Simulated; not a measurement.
Reactions of CH$_{4}$Br$_{2}$Si, SMILES `BrC[SiH2]Br`.

Isolated molecules relaxed with PBE0-D4/def2-TZVP; ΔE leaves out vibrations. CBS: MP2 limit from def2 TZ/QZ plus the TZ coupled-cluster correction, frozen cores. This one scheme is used for every species. def2 core potentials past Kr. For Br, Cd outer-core shells are correlated without core-valence functions, which leaves a few kJ/mol of doubt a bond. Scalar relativity is left out up to krypton. One conformer a species, not always the lowest.

Task: Order these by ΔE at CCSD(T)/CBS, lowest first. (Best estimate.)
A. `BrC[SiH2]Br` + `CF` → `FC[SiH2]CBr` + HBr
B. `BrC[SiH2]Br` + `N=CBN` → `N=C[SiH2]CBr` + `NBBr`
C. `BrC[SiH2]Br` + `CCN[SiH3]` → `[SiH3]N[SiH2]Br` + `CCCBr`
D. `BrC[SiH2]Br` → `CBr` + `[SiH]Br`
E. `BrC[SiH2]Br` + `[CH3][Cd][OH]` → `O[SiH2]CBr` + `[CH3][Cd][Br]`
F. `BrC[SiH2]Br` + `N[SiH3]` → `[SiH3]N[SiH2]Br` + `CBr`
G. `BrC[SiH2]Br` + `CBO` → `C[SiH2]Br` + `OBCBr`
H. `BrC[SiH2]Br` + `C=[N][AlH][CH2]C` → `C=[N][AlH][SiH2]Br` + `CCCBr`

Result: E (-1.39 eV), C (-1.16 eV), F (-0.72 eV), G (-0.06 eV), H (+0.08 eV), B (+0.32 eV), A (+1.24 eV), D (+2.03 eV).

Largest T1 diagnostic: 0.014, for `[CH3][Cd][OH]`.

Wall times of runs on species here: PBE0-D4/def2-TZVP vibrational analysis (17 runs), 3.5 s to 5 min each. They ran on 2 to 4 threads of various AMD EPYC, Arm Neoverse and Intel Xeon processors (where recorded). Some shared hosts; development build.
